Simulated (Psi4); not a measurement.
# A ladder of methods for CH2FNSi (SMILES FC1=N[SiH2]1)

CH2FNSi has 6 atoms, charge 0, and is taken as a singlet. SMILES: `FC1=N[SiH2]1`. The coordinates come from a PBE0-D4/def2-TZVP relaxation.

Quantity: the electronic atomisation energy, in eV. The values are calculated. Electronic energies at fixed atoms, without zero-point motion or spin-orbit coupling.

```csv
level,kind,program,value (eV),CPU time (all runs)
HF/STO-3G,Hartree–Fock,Psi4,14.89,9.1 s
HF/3-21G,Hartree–Fock,Psi4,10.51,9.9 s
B3LYP/6-31G* (spherical functions),global hybrid,Psi4,21.97,20 s
B3LYP/6-31G* (Cartesian functions),global hybrid,Psi4,21.94,22 s
TPSSh/6-311+G**,hybrid meta-GGA,Psi4,21.96,95 s
HSE06/6-311+G**,range-separated hybrid,Psi4,21.78,88 s
wB97M-V/6-311+G**,range-separated hybrid,Psi4,22.01,2.4 min
```

The values span 10.51 to 22.01 eV. Times are those of the runs behind each value, whatever else they computed, on shared processors of several kinds: orders of magnitude only.

Hardware used for the timed run behind this: one thread of Intel Xeon Platinum 8175M (Skylake/Cascade Lake). The host was shared with other jobs.
